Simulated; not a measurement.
Results of a calculation; reference values are marked as such.
Task: The table gives one normalised radial function P(r) = r R(r) of Th45+ in [Kr] 4d9 (r in bohr). Code: a radial shooting solver on a logarithmic mesh with Libxc functionals. Model: scalar-relativistic Kohn-Sham, PBEsol, spin-polarised, spherical densities, finite nucleus; open shells are filled with parallel spins first (spin-orbit coupling, left out, can overturn this in heavy ions); Fermi nuclear charge, rms radius 5.7848 fm.

| r | P |
|---|---|
| 0.002081 | 0.0357 |
| 0.002645 | 0.0522 |
| 0.003362 | 0.0761 |
| 0.00424 | 0.1089 |
| 0.00539 | 0.1563 |
| 0.006853 | 0.2219 |
| 0.008711 | 0.3097 |
| 0.01107 | 0.4224 |
| 0.01408 | 0.5583 |
| 0.0179 | 0.7063 |
| 0.02275 | 0.8401 |
| 0.02892 | 0.9123 |
| 0.03677 | 0.8554 |
| 0.04674 | 0.5981 |
| 0.05942 | 0.1087 |
| 0.07554 | -0.5393 |
| 0.09603 | -1.1146 |
| 0.1221 | -1.2656 |
| 0.1552 | -0.7176 |
| 0.1957 | 0.3889 |
| 0.2488 | 1.5702 |
| 0.3163 | 2.0821 |
| 0.4021 | 1.6998 |
| 0.5111 | 0.8993 |
| 0.6498 | 0.2956 |
| 0.826 | 0.0550 |
| 1.05 | 0.0051 |

Which n and l does it have? It may be an empty orbital.

Result: n = 4, l = 1: the number of nodes gives n - l - 1 = 2, the rise at small r (about r^(l+1), flatter next to the nucleus through relativity) gives l, and the extent must fit the shell. The curve is that of 4p up; the table hardly tells the two spins apart. 4p up: eigenvalue -2773.3 eV, 2 radial nodes at r = 0.0620, 0.182 bohr, <r> = 0.327 bohr, 90 % of the charge inside 0.467 bohr.

Time and hardware: the calculation behind this needed 0.17 s of wall time on one thread (processor not recorded).
